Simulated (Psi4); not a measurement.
F4Ti, charge +1, doublet, at a GFN2-xTB geometry (such geometries of metal compounds can be far from the true shape) (the multiplicity is a formal guess).

Here is a job for Psi4.
```
memory 2 GB

molecule {
1 2
Ti    0.00000000    0.00000000    0.00000000
F     1.11216813    0.79984052   -1.03505710
F     0.85175917   -1.07124651    1.03679470
F    -1.12295623   -0.89058404   -0.94542868
F    -0.84097107    1.16199002    0.94369108
}

set {
  basis 3-21g
  reference uks
}

energy('pbe')
print_variables()
```

Question: Predict the total energy from PBE/3-21G (Psi4).

Answer: -1241.8538 Eh

Question: Give the number of basis functions at the level PBE/3-21G.

Answer: 65

Question: Estimate the nuclear repulsion energy that PBE/3-21G returns for this input.

Answer: 335.8221 Eh

These values belong to the state on which the SCF converged, which isn't shown to be the lowest.
